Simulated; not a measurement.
input.yaml

```yaml
crystal:
  periodic: [false, false, false]
  atoms:
    - { symbol: Si, position_ang: [-0.0834, 0.582801, -1.390378] }
    - { symbol: Cl, position_ang: [1.513413, -1.79649, 0.141421] }
    - { symbol: H, position_ang: [-0.868931, 1.775453, -1.83331] }
    - { symbol: H, position_ang: [-0.954321, -0.610115, -1.503085] }
    - { symbol: H, position_ang: [1.162111, 0.490855, -2.182246] }
    - { symbol: H, position_ang: [-0.410429, 0.024019, 1.114769] }
    - { symbol: "N", position_ang: [0.246578, 0.927435, 0.36121] }
    - { symbol: H, position_ang: [0.183706, -1.509842, 1.172266] }
    - { symbol: O, position_ang: [-0.671145, -0.986913, 1.651795] }
    - { symbol: H, position_ang: [1.189571, 0.570976, 0.577536] }
    - { symbol: H, position_ang: [0.15729, 1.906941, 0.637556] }
    - { symbol: H, position_ang: [-1.464544, -1.375218, 1.252369] }
basis:
  gaussian: { orbitals: def2-SVP }
hamiltonian:
  xc: b3lyp
  dispersion: d4
phonons: {}
```

Launched with:

```bash
$ dft run input.yaml --threads 2 --pin off --max-ram 3072MiB --backend cpu --events-out ev --progress --plain --runs-dir out
```

Hardware: 2 threads of Intel(R) Xeon(R) Platinum 8488C (Sapphire Rapids), with other jobs on the host.

Question: Roughly how long does this run take, and how much memory?

Answer: 91 s, with a peak of 0.24 GiB, for 0 ionic steps.
